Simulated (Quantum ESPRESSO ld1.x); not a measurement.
Question: These are the eigenvalues of the occupied orbitals of an atom or ion with whole-number occupations (hartree). Method: Dirac Kohn-Sham, PBEsol, spin-unpolarised, spherical densities, point nucleus; computed with ld1.x of Quantum ESPRESSO 7.5.

| orbital | eigenvalue |
|---|---|
| 1s1/2 | -4854.7853 |
| 2s1/2 | -929.3419 |
| 2p1/2 | -897.4439 |
| 2p3/2 | -713.6938 |
| 3s1/2 | -242.1846 |
| 3p1/2 | -227.7548 |
| 3p3/2 | -184.8216 |
| 3d3/2 | -162.5968 |
| 3d5/2 | -154.1712 |
| 4s1/2 | -67.2012 |
| 4p1/2 | -60.6154 |
| 4p3/2 | -49.1153 |
| 4d3/2 | -38.8283 |
| 4d5/2 | -36.7565 |
| 4f5/2 | -23.2046 |
| 4f7/2 | -22.6405 |
| 5s1/2 | -19.0188 |
| 5p1/2 | -16.3569 |
| 5p3/2 | -13.4330 |
| 5d3/2 | -9.5464 |
| 5d5/2 | -9.1028 |
| 6s1/2 | -6.4563 |
| 6p1/2 | -5.5591 |
| 6p3/2 | -4.8994 |
| 5f5/2 | -4.7839 |
| 5f7/2 | -4.7102 |

Which element is it, and in what charge state? The configuration may be excited. Open shells, if any, are shared by 2j + 1.

Answer: Z = 97, berkelium, charge +9: Bk9+ in [Hg] 5f6 6p2. The list shows which subshells hold electrons but not how many an open one holds; the 1s level, -4854.8 hartree, gives Z - s = 98.5 by -(Z - s)^2/2, which with screening and relativity narrows Z to a few neighbours, and the depths of the outer levels then fix element, charge and occupations together.

Time and hardware: the run behind this needed 2.3 s of wall time on one thread (processor not recorded).
